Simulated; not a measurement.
`C[O][In]([F])[SH]` + HBr → `[F][In]([SH])[Br]` + CH₃OH  (ligand exchange at the In–O bond)

Gas-phase electronic energies from the program, PBE0-D4/def2-TZVP geometries. CCSD(T)/CBS adds triple-zeta CCSD(T) − MP2 to the extrapolated MP2 energy (def2 sets, frozen cores). This one scheme is used for every species. DFT in def2-TZVPP. B3LYP here is the variant with VWN-RPA as its local correlation; programs differ in this. HSE06 is defined as in plane-wave codes. def2 core potentials past Kr. For Br, In outer-core shells are correlated without core-valence functions, which leaves a few kJ/mol of doubt a bond. Scalar relativity is left out up to krypton. One conformer a species, not always the lowest.

```
             level  ΔE (kcal/mol)  difference from CCSD(T)/CBS
       LDA (SPW92)          -24.8                          1.2
            PBE-D4          -25.5                          0.5
         revPBE-D4          -25.1                          0.9
           BLYP-D4          -24.0                          2.0
         r2SCAN-D4          -26.3                         -0.3
           PBE0-D4          -28.1                         -2.1
          B3LYP-D4          -26.3                         -0.3
        r2SCANh-D4          -27.3                         -1.3
        r2SCAN0-D4          -28.6                         -2.6
          HSE06-D4          -28.2                         -2.2
          BHLYP-D4          -29.0                         -3.0
      CAM-B3LYP-D4          -25.8                          0.2
           ωB97X-V          -26.2                         -0.2
           ωB97M-V          -26.9                         -0.9
            B2PLYP          -26.0                          0.0
          PBE-QIDH          -28.2                         -2.2
               PBE          -25.7                          0.3
            revPBE          -26.1                         -0.1
            r2SCAN          -26.4                         -0.4
              PBE0          -28.3                         -2.3
             B3LYP          -26.7                         -0.7
           r2SCANh          -27.4                         -1.4
           r2SCAN0          -28.7                         -2.7
             HSE06          -28.4                         -2.4
             BHLYP          -28.9                         -2.9
         CAM-B3LYP          -25.9                          0.1
RPA@PBE/def2-TZVPP          -23.6                          2.4
       HF/def2-SVP          -31.0                         -5.0
     CCSD/def2-SVP          -25.9                          0.1
  CCSD(T)/def2-SVP          -25.2                          0.8
     HF/def2-TZVPP          -31.8                         -5.8
    MP2/def2-TZVPP          -25.9                          0.1
SCS-MP2/def2-TZVPP          -25.5                          0.5
   CCSD/def2-TZVPP          -26.2                         -0.2
CCSD(T)/def2-TZVPP          -25.3                          0.7
     HF/def2-QZVPP          -31.5                         -5.5
SCS-MP2/def2-QZVPP          -25.8                          0.2
      HF/CBS(def2)          -31.4                         -5.4
     MP2/CBS(def2)          -26.5                         -0.5
    CCSD/CBS(def2)          -26.9                         -0.9
       CCSD(T)/CBS          -26.0                            0
```

Largest T1 diagnostic among the species: 0.016.

From BLYP to BHLYP (50 % exact exchange), in def2-TZVPP and without D4, ΔE moves by −4.4 kcal/mol. Leaving LDA and LC-ωPBE aside and taking each functional with its dispersion term where it has one, the values spread over 5.0 kcal/mol, from BHLYP-D4 to BLYP-D4. LDA lies +1.0 kcal/mol from PBE without D4. At CCSD(T), def2-SVP lies +0.8 kcal/mol from the extrapolated value and def2-TZVPP +0.7 kcal/mol.

CCSD(T)/CBS has its own doubt, a few kJ/mol and more with outer-core shells, so smaller differences from it don't rank the levels.

Wall times of runs on species here (2 to 9 atoms): revPBE-D4/def2-TZVPP single point (4 runs), 0.59 to 1.7 s each on 2 to 4 threads; PBE0-D4/def2-TZVPP single point (4 runs), 0.5 to 2.5 s each on 2 to 4 threads; B3LYP-D4/def2-TZVPP single point (4 runs), 0.55 to 3.8 s each on 2 to 4 threads; r2SCANh-D4/def2-TZVPP single point (4 runs), 0.85 to 3.9 s each on 2 to 4 threads; MP2/def2-QZVPP single point (2 runs), 9.5 to 14 s each on 4 threads; CCSD(T)/def2-QZVPP single point (2 runs), 6.5 to 87 s each on 2 threads. They ran on AMD EPYC 7R13 or Intel Xeon at 2.8 GHz (where recorded). Some hosts were shared with other jobs. The program was a development build.
